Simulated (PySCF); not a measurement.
**Worked example: the barrier**

An elementary step of CH8BNS, closed shell (CH₅N ([CH3][NH2]) + BH₃S ([BH2][SH]) → CH₆BN ([BH2][NH][CH3]) + H₂S; bonds formed: S2–H5; dative contacts that become bonds: B1–N6; bonds broken: B1–S2, H5–N6). “Start” is the structure reached by relaxing down from the saddle towards the reactants; PBE0-D4/def2-TZVP structures. The saddle:

```
atom    x (Å)    y (Å)    z (Å)
  B1  -1.1216  -0.4554  -0.1496
  S2  -0.5985  -1.3865   1.7812
  H3  -0.8196  -1.2800  -0.9663
  H4  -2.2818  -0.2146   0.0337
  H5  -0.0757  -0.0605   1.3519
  N6  -0.1842   0.7191   0.0281
  C7   1.0506   0.7708  -0.7317
  H8   0.5011  -2.0282   1.3549
  H9  -0.6395   1.6188   0.0836
 H10   1.6039  -0.1609  -0.5872
 H11   0.8801   0.8856  -1.8084
 H12   1.6849   1.5920  -0.3901
```

Program: PySCF 2.14 with density fitting (its default auxiliary sets; JK sets also for MP2 and CCSD(T)). Basis: def2-TZVPP and def2-QZVPP. Cores are frozen in the correlated methods.

Energies in eV:

| quantity | saddle | start |
| --- | --- | --- |
| Hartree–Fock, triple zeta (X = 3) | -14128.44730 | -14130.25645 |
| Hartree–Fock, quadruple zeta (X = 4) | -14128.91776 | -14130.73048 |
| MP2 correlation, X = 3 | -19.62419 | -19.27745 |
| MP2 correlation, X = 4 | -20.93410 | -20.58718 |
| CCSD(T) correlation, X = 3 | -21.92168 | -21.60314 |

Question: Work out the barrier at the basis limit: extrapolate Hartree–Fock as E(X) = E∞ + A exp(−7.88 √X) and the MP2 correlation as E(X) = E∞ + B X^−2.97 (the exponents that Neese and Valeev fitted for def2-TZVPP and QZVPP), then add CCSD(T) − MP2 in triple zeta.

Answer: Each step is linear, so take the differences first (saddle − start): Hartree–Fock 1.80915 (X = 3) and 1.81272 (X = 4); MP2 correlation -0.34674 and -0.34692; CCSD(T) correlation -0.31854.
Two points give E∞ = E(4) + w [E(4) − E(3)], with w = 1/(exp(7.88 (2 − √3)) − 1) = 0.1377 for Hartree–Fock and w = 1/((4/3)^2.97 − 1) = 0.7407 for the correlation.
Hartree–Fock: 1.81272 + 0.1377 × 0.00357 = 1.8132 eV.
MP2 correlation: -0.34692 + 0.7407 × (-0.00018) = -0.3471 eV.
CCSD(T) − MP2: -0.31854 − (-0.34674) = 0.0282 eV.
Sum: 1.8132 + (-0.3471) + 0.0282 = 1.4943 eV, or 34.46 kcal/mol. Plain CCSD(T) in triple zeta gives 1.4906 eV, so the larger basis shifts the result by 0.0037 eV.

The T1 diagnostic stays at or below 0.012.

Labels in which every atom is bracketed show which atoms are joined, not bond orders.

For scale, one of the runs: CCSD(T)/def2-TZVPP, 247 basis functions, launched by `OMP_NUM_THREADS=4 python run.py`. Hardware: 4 CPU threads of an Arm Neoverse V2, shared host. Wall time 17 min; peak host memory 5 GiB.
